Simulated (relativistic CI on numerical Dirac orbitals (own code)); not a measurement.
## Forbidden transitions in Th⁵¹⁺

These numbers are calculated, not measured: Dirac-Coulomb-Breit CI, separate exchange-only KLI orbitals for each configuration, a model potential for QED, unscaled Slater integrals (own radial code, finite nucleus).

Configurations in the expansion (outside the closed core [Ar] 3d10): 4s2 4p6 4d3, 4s2 4p6 4d2 4f, 4s2 4p5 4d4, 4s2 4p5 4d3 4f, 4s 4p6 4d4, 4s 4p6 4d3 4f, 4s2 4p6 4d2 5s, 4s2 4p6 4d 4f 5s, 4s2 4p6 4d2 5p, 4s2 4p5 4d3 5s, 4p6 4d4 4f, 4s2 4p6 4d2 5f, 4s 4p6 4d2 4f 5s, 4s2 4p6 4d 5s 5p, 4s2 4p6 4d2 6s, 4s2 4p6 4d2 6p, 4s2 4p6 4d2 6f, 4s2 4p6 4d2 7p, 4s2 4p6 4d 4f2, 4s2 4p6 4f3, 4s2 4p5 4d 4f3, 4s 4p6 4d 4f3, 4s2 4p6 4f2 5s, 4p6 4d5, 4p5 4d6, 4p5 4d5 4f, 4s2 4p6 4d 5s2, 4s2 4p6 4f 5s2, 4s2 4p5 4d 4f 5s2, 4s 4p6 4d 4f 5s2. Double excitations out of closed p, d and f shells are left out; levels of such configurations are missing from the list, as are those of other unlisted configurations, and high levels can miss mixing partners. These lack a partner that the ground configuration has and come out too high: 4s2 4p6 4d2 5p, 4s2 4p5 4d3 5s, 4s2 4p6 4d2 5f, 4s2 4p6 4d2 6s, 4s2 4p6 4d2 6p.

| λ vac (Å) | Lower | Upper | Type | A (s⁻¹) | gf | Branching (%) |
| --- | --- | --- | --- | --- | --- | --- |
| 43.774 | 4s2 4p6 4d3 2H_11/2 [13] | 4s2 4p6 4d2 4f 2K°_15/2 [133] | M2 | 3.30e+04 | 1.51e-07 | 20.9 |
| 162.74 | 4s2 4p6 4d3 4F_5/2 [2] | 4s2 4p6 4d3 2D_3/2 [16] | M1 | 2.32e+05 | 3.68e-06 | 19.3 |
| 169.49 | 4s2 4p6 4d3 4P_3/2 [3] | 4s2 4p6 4d3 2D_3/2 [16] | M1 | 1.29e+05 | 2.22e-06 | 10.7 |
| 182.19 | 4s2 4p6 4d3 4F_7/2 [8] | 4s2 4p6 4d3 2D_5/2 [19] | M1 | 4.67e+05 | 1.39e-05 | 15.1 |
| 187.13 | 4s2 4p6 4d3 4F_3/2 [1] | 4s2 4p6 4d3 2D_5/2 [7] | M1 | 9.70e+04 | 3.06e-06 | 91.7 |
| 191.07 | 4s2 4p6 4d3 4F_5/2 [2] | 4s2 4p6 4d3 2F_7/2 [15] | M1 | 3.92e+04 | 1.71e-06 | 6.1 |
| 191.35 | 4s2 4p6 4d3 4F_5/2 [2] | 4s2 4p6 4d3 2F_5/2 [14] | M1 | 3.40e+04 | 1.12e-06 | 4.2 |
| 197.21 | 4s2 4p6 4d3 4P_3/2 [10] | 4s2 4p6 4d3 2D_5/2 [19] | M1 | 8.77e+05 | 3.07e-05 | 28.4 |
| 203.19 | 4s2 4p6 4d3 4P_5/2 [12] | 4s2 4p6 4d3 2D_5/2 [19] | M1 | 7.91e+05 | 2.94e-05 | 25.6 |
| 208.61 | 4s2 4p6 4d3 4F_5/2 [2] | 4s2 4p6 4d3 4P_5/2 [12] | M1 | 1.43e+05 | 5.59e-06 | 10.3 |
| 209.32 | 4s2 4p6 4d3 2H_9/2 [4] | 4s2 4p6 4d3 2F_7/2 [15] | M1 | 2.18e+05 | 1.14e-05 | 33.8 |
| 209.75 | 4s2 4p6 4d3 2G_7/2 [5] | 4s2 4p6 4d3 2F_7/2 [15] | M1 | 2.76e+05 | 1.45e-05 | 42.8 |
| 210.09 | 4s2 4p6 4d3 2G_7/2 [5] | 4s2 4p6 4d3 2F_5/2 [14] | M1 | 3.85e+05 | 1.53e-05 | 47.2 |
| 211.49 | 4s2 4p6 4d2 4f 4I°_13/2 [109] | 4s2 4p6 4d2 4f 4I°_15/2 [188] | M1 | 6.71e+05 | 7.20e-05 | 42.8 |
| 215.31 | 4s2 4p6 4d3 4F_5/2 [2] | 4s2 4p6 4d3 4P_3/2 [10] | M1 | 6.44e+05 | 1.79e-05 | 26.0 |
| 215.81 | 4s2 4p6 4d3 2D_5/2 [7] | 4s2 4p6 4d3 2D_3/2 [16] | M1 | 8.03e+05 | 2.24e-05 | 66.8 |
| 217.00 | 4s2 4p6 4d3 4P_3/2 [10] | 4s2 4p6 4d3 2P_3/2 [18] | M1 | 9.89e+05 | 2.79e-05 | 37.1 |
| 219.83 | 4s2 4p6 4d3 4P_3/2 [3] | 4s2 4p6 4d3 4P_5/2 [12] | M1 | 8.76e+05 | 3.81e-05 | 63.3 |
| 222.77 | 4s2 4p6 4d3 2F_5/2 [14] | 4s2 4p6 4d3 2D_5/2 [19] | M1 | 4.67e+05 | 2.08e-05 | 15.1 |
| 223.15 | 4s2 4p6 4d3 2F_7/2 [15] | 4s2 4p6 4d3 2D_5/2 [19] | M1 | 2.92e+05 | 1.31e-05 | 9.5 |
| 223.76 | 4s2 4p6 4d3 2P_1/2 [11] | 4s2 4p6 4d3 2P_3/2 [18] | M1 | 6.47e+05 | 1.94e-05 | 24.3 |
| 224.26 | 4s2 4p6 4d3 4P_5/2 [12] | 4s2 4p6 4d3 2P_3/2 [18] | M1 | 8.55e+05 | 2.58e-05 | 32.1 |
| 224.58 | 4s2 4p6 4d3 4F_7/2 [8] | 4s2 4p6 4d3 2G_9/2 [17] | M1 | 1.41e+06 | 1.07e-04 | 55.7 |
| 226.80 | 4s2 4p6 4d3 2H_9/2 [4] | 4s2 4p6 4d3 2H_11/2 [13] | M1 | 5.04e+05 | 4.66e-05 | 99.7 |
| 227.28 | 4s2 4p6 4d3 4P_3/2 [3] | 4s2 4p6 4d3 4P_3/2 [10] | M1 | 1.50e+06 | 4.65e-05 | 60.6 |
| 230.05 | 4s2 4p5 4d4 4I°_13/2 [48] | 4s2 4p5 4d4 4I°_15/2 [113] | M1 | 4.87e+05 | 6.18e-05 | 43.7 |
| 231.09 | 4s2 4p6 4d3 2G_7/2 [5] | 4s2 4p6 4d3 4P_5/2 [12] | M1 | 5.27e+04 | 2.53e-06 | 3.8 |
| 231.32 | 4s2 4p6 4d3 4F_3/2 [1] | 4s2 4p6 4d3 4P_1/2 [6] | M1 | 3.68e+05 | 5.91e-06 | 99.3 |
| 232.91 | 4s2 4p6 4d3 4P_1/2 [6] | 4s2 4p6 4d3 2P_1/2 [11] | M1 | 1.55e+06 | 2.53e-05 | 93.5 |
| 236.60 | 4s2 4p6 4d3 4F_9/2 [9] | 4s2 4p6 4d3 2G_9/2 [17] | M1 | 1.01e+06 | 8.46e-05 | 39.7 |
| 236.61 | 4s2 4p6 4d3 4F_5/2 [2] | 4s2 4p6 4d3 4F_7/2 [8] | M1 | 1.78e+06 | 1.20e-04 | 80.7 |
| 236.95 | 4s2 4p5 4d4 4H°_13/2 [122] | 4s2 4p6 4d2 4f 4I°_15/2 [188] | M1 | 2.99e+05 | 4.02e-05 | 19.1 |
| 240.71 | 4s2 4p6 4d3 4P_1/2 [6] | 4s2 4p6 4d3 4P_3/2 [10] | M1 | 2.61e+05 | 9.08e-06 | 10.6 |
| 242.02 | 4s2 4p5 4d4 2K°_15/2 [54] | 4s2 4p5 4d4 4I°_15/2 [113] | M1 | 5.08e+05 | 7.14e-05 | 45.7 |
| 245.24 | 4s2 4p6 4d3 4F_3/2 [1] | 4s2 4p6 4d3 4P_3/2 [3] | M1 | 9.88e+05 | 3.56e-05 | 99.9 |
| 250.23 | 4s2 4p6 4d3 2H_9/2 [4] | 4s2 4p6 4d3 4F_9/2 [9] | M1 | 8.25e+05 | 7.74e-05 | 63.6 |
| 250.85 | 4s2 4p6 4d3 2G_7/2 [5] | 4s2 4p6 4d3 4F_9/2 [9] | M1 | 4.72e+05 | 4.45e-05 | 36.3 |
| 260.90 | 4s2 4p6 4d3 4F_3/2 [1] | 4s2 4p6 4d3 4F_5/2 [2] | M1 | 1.26e+06 | 7.72e-05 | 100.0 |
| 262.22 | 4s2 4p6 4d3 2H_11/2 [13] | 4s2 4p6 4d3 2G_9/2 [17] | M1 | 9.27e+04 | 9.56e-06 | 3.7 |
| 265.94 | 4s2 4p6 4d3 2G_7/2 [5] | 4s2 4p6 4d3 4F_7/2 [8] | M1 | 4.20e+05 | 3.56e-05 | 19.0 |
| 268.62 | 4s2 4p6 4d3 2D_5/2 [7] | 4s2 4p6 4d3 2F_7/2 [15] | M1 | 1.05e+05 | 9.07e-06 | 16.3 |
| 269.17 | 4s2 4p6 4d3 2D_5/2 [7] | 4s2 4p6 4d3 2F_5/2 [14] | M1 | 3.91e+05 | 2.55e-05 | 47.9 |
| 280.08 | 4s2 4p6 4d3 2D_3/2 [16] | 4s2 4p6 4d3 2D_5/2 [19] | M1 | 1.79e+05 | 1.26e-05 | 5.8 |
| 283.82 | 4s2 4p6 4d2 4f 2K°_15/2 [133] | 4s2 4p6 4d2 4f 4I°_15/2 [188] | M1 | 2.87e+05 | 5.56e-05 | 18.3 |
| 304.64 | 4s2 4p6 4d3 2D_5/2 [7] | 4s2 4p6 4d3 4P_5/2 [12] | M1 | 3.08e+05 | 2.57e-05 | 22.2 |

Terms are leading LS components. Brackets give the number of a level in order of energy, since labels repeat. The list gives strong lines, with weight on those to low levels, among the lowest 400 of 9109 levels, so that lines to higher ones, which can be the strongest, are missing. Levels whose partners in the same complex of configurations lie outside the list can be far off, and so can their lines. Rates are taken at the computed energies, electric ones in the length gauge.

At this charge energies of transitions that change n are usually good to better than 1 %, and those within a shell (Δn = 0) to a few per cent.

LS names give the leading component of a level, which can be under half, so a name can repeat, a term be missing and a line seem to break the LS rules.

Run time: the run behind this took 9.3 s on one thread of Intel Xeon 6975P-C (Granite Rapids). The host was shared with other jobs, which can slow a run.
